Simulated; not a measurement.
Ga(H)2(F)(MeCN) (C₂H₅FGaN), SMILES C(#N)C.[F][GaH2] (of its parts, which are bonded in the computed structure), neutral, multiplicity 1.

The structure is a stationary point at ωB97X-D3(BJ)/def2-SVP. The structure was generated by enumeration; whether it is a known compound was not checked.

Two levels are set side by side: PBE/def2-SVPD and CAM-B3LYP/def2-SVPD. Energy differences of separate SCF runs at the same geometry; the states with an electron removed or added have multiplicity 2 and 2. Differences are taken from unrounded values.

```
quantity                           CAM-B3LYP
---------------------------------  ---------
vertical ionisation energy (eV)        10.11
vertical singlet–triplet gap (eV)       6.60
```

### Question
What does PBE give, and how far is it from CAM-B3LYP? (Estimate from the structure and the level; the computed values follow.)

### Answer

```json
[
 {"quantity": "vertical ionisation energy (eV)", "PBE": "9.52", "PBE minus CAM-B3LYP": "-0.60"},
 {"quantity": "vertical singlet–triplet gap (eV)", "PBE": "5.63", "PBE minus CAM-B3LYP": "-0.97"}
]
```
